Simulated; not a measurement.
Species: Br. Configuration: [Ar] 3d10 4s2 4p5. All-electron calculation, scalar-relativistic Kohn-Sham, AM05, spin-polarised, spherical densities, finite nucleus; open shells are filled with parallel spins first; Fermi nuclear charge, rms radius 4.1629 fm. Program: a radial shooting solver on a logarithmic mesh with Libxc functionals.

Local quantities along the radius. ELF = 1/(1 + alpha^2) is the electron localisation function; alpha = (tau - tau_W)/tau_unif compares the Pauli kinetic energy density with that of the uniform gas (summed over spins). tau is taken from the large components.

r (bohr),ELF,alpha
0.002832,1.000,0.02031
0.003688,1.000,0.02160
0.004841,0.999,0.02379
0.006354,0.999,0.02730
0.00834,0.999,0.03295
0.01095,0.998,0.04241
0.01437,0.997,0.05923
0.01871,0.992,0.09037
0.02456,0.976,0.1579
0.03224,0.909,0.3157
0.04231,0.678,0.6884
0.05554,0.365,1.319
0.0729,0.314,1.479
0.09569,0.542,0.9185
0.1246,0.757,0.5664
0.1635,0.762,0.5590
0.2147,0.461,1.081
0.2818,0.252,1.725
0.3698,0.535,0.9325
0.4855,0.765,0.5545
0.6321,0.734,0.6017
0.8297,0.430,1.152
1.089,0.194,2.041
1.429,0.511,0.9784
1.876,0.804,0.4930
2.463,0.763,0.5575
3.207,0.524,0.9528
4.209,0.175,2.173
5.525,0.022,6.657
7.252,0.001,30.64

On this mesh the ELF has minima near r = 0.064, 0.28, 1.1 bohr, which separate the shells, and maxima near 0.14 (0.79), 0.56 (0.78), 2.1 (0.81).

Run time: the calculation behind this took 0.24 s of wall time on one thread of Arm Neoverse N1. The host was shared, so the time is rough.
